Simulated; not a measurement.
Reaction (hydrogenolysis of the Si–N bond): `N[SiH]1BCC1` + H₂ → `B1CC[SiH2]1` + NH₃

Computed with an electronic-structure code on PBE0-D4/def2-TZVP structures; ΔE is electronic, products minus reactants. CCSD(T)/CBS adds triple-zeta CCSD(T) − MP2 to the extrapolated MP2 energy (def2 sets, frozen cores). This one scheme is used for every species. DFT in def2-TZVPP. One conformer a species, not always the lowest.

```json
{"level": "revPBE-D4", "ΔE (kJ/mol)": "28.2"}
{"level": "BLYP-D4", "ΔE (kJ/mol)": "29.2"}
{"level": "B2PLYP", "ΔE (kJ/mol)": "26.1"}
{"level": "HF/CBS(def2)", "ΔE (kJ/mol)": "15.3"}
```

Q: What does CCSD(T)/CBS give? (Best estimate.)

A: Computed: +28.5 kJ/mol. The listed levels differ from it by -0.3, 0.7, -2.4, -13.2 kJ/mol.

Largest T1 diagnostic among the species: 0.012.

The D4 term adds +7.1 kJ/mol with B3LYP and +4.0 kJ/mol with PBE0; it sums over pairs of atoms, weighted by their polarisabilities, and B3LYP, whose exchange is more repulsive, gets the larger term. At CCSD(T), def2-SVP lies −15.8 kJ/mol from the extrapolated value and def2-TZVPP −2.2 kJ/mol. In def2-TZVPP, CCSD(T) changes the Hartree–Fock value by +11.6 kJ/mol (the triples alone add +3.0 kJ/mol) and MP2 changes it by +19.5 kJ/mol.

CCSD(T)/CBS has its own doubt, a few kJ/mol and more with outer-core shells, so smaller differences from it don't rank the levels.

B3LYP here is the variant with VWN-RPA as its local correlation; programs differ in this.

Wall-clock times of runs on species here (2 to 13 atoms): revPBE-D4/def2-TZVPP single point (4 runs), 0.1 to 2.4 s each; PBE0-D4/def2-TZVPP single point (4 runs), 0.05 to 3 s each; PBE0-D4/def2-TZVP relaxation (4 runs), 0.15 to 49 s each; PBE0-D4/def2-TZVP vibrational analysis (4 runs), 0.15 s to 2.6 min each. They ran on 2 to 4 threads of AMD EPYC 7R13 or Arm Neoverse V2 (where recorded). Some hosts were shared, and the program was a development build.
